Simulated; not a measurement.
Reactions of `N=C([SiH3])BO`.

Computed with an electronic-structure code on PBE0-D4/def2-TZVP structures; ΔE is electronic, products minus reactants. CCSD(T)/CBS is the MP2 limit (def2-TZVPP, def2-QZVPP) plus CCSD(T) − MP2 in def2-TZVPP, frozen cores. This one scheme is used for every species. DFT in def2-TZVPP. For As, Ga, Ge outer-core shells are correlated without core-valence functions, which leaves a few kJ/mol of doubt a bond. Scalar relativity is left out up to krypton. Each species was taken in one conformer, which may not be the lowest. Close contacts that the SMILES don't draw, and that count in the energies: Ga···O 2.21 Å in `OB[NH][GaH2]`.

```tsv
reaction	PBE-D4 (kcal/mol)	r2SCAN-D4 (kcal/mol)	CCSD/CBS(def2) (kcal/mol)	HF/CBS(def2) (kcal/mol)
`N=C([SiH3])BO` + `C[O][Al]([OH])[O][SiH3]` → `[OH][Al]([O][SiH3])[O][SiH3]` + `CC(=N)BO`	-43.4	-47.6	-49.1	-51.9
`N=C([SiH3])BO` + `NB(N)O` → `NB(N)O[SiH3]` + `N=CBO`	-24.7	-27.8	-28.8	-32.4
`N=C([SiH3])BO` → `C[SiH]1NB1O`	-39.6	-40.6	-36.7	-29.6
`N=C([SiH3])BO` + `[OH][Ge][Cl]` → `[SiH3][O][Ge][Cl]` + `N=CBO`	-24.3	-27.2	-29.1	-32.7
`N=C([SiH3])BO` + `N[SiH3]` → `OBN[SiH3]` + `N=C[SiH3]`	-24.7	-26.1	-26.3	-28.5
`N=C([SiH3])BO` + `[NH2][GaH2]` → `OB[NH][GaH2]` + `N=C[SiH3]`	-19.0	-21.5	-21.4	-23.2
`N=C([SiH3])BO` + `O[SiH2][SiH2]F` → `OB[SiH2][SiH2]F` + `N=C(O)[SiH3]`	15.6	19.1	25.6	29.3
`N=C([SiH3])BO` + `[F][AlH][GeH3]` → `O[BH][AlH][F]` + `N=[C]([SiH3])[GeH3]`	22.2	23.7	22.5	23.6
`N=C([SiH3])BO` + `[AsH3]` → `[SiH3][AsH2]` + `N=CBO`	-13.1	-12.8	-12.7	-11.6
`N=C([SiH3])BO` + `CNN` → `NN[SiH3]` + `CC(=N)BO`	-21.0	-22.9	-23.0	-24.2
```

Question: Give the CCSD(T)/CBS values in the same order. (Estimate.)

Answer: The calculation gave: -48.3, -28.1, -36.6, -28.4, -25.8, -21.1, 24.4, 22.3, -12.6, -22.5 kcal/mol.

Largest T1 diagnostic: 0.014, for `OB[SiH2][SiH2]F`.

Wall times of runs on species here (4 to 13 atoms): PBE-D4/def2-TZVPP single point (25 runs), 0.35 to 3.7 s each on 2 to 8 threads, plus one NVIDIA H100 GPU for one of the runs; PBE0-D4/def2-TZVP vibrational analysis (20 runs), 4.7 s to 3 min each on 2 to 8 threads, plus one NVIDIA H100 GPU for one of the runs. They ran on various AMD EPYC, Arm Neoverse and Intel Xeon processors (where recorded). Some hosts and some GPUs were shared, so the times are rough. The program was a development build.
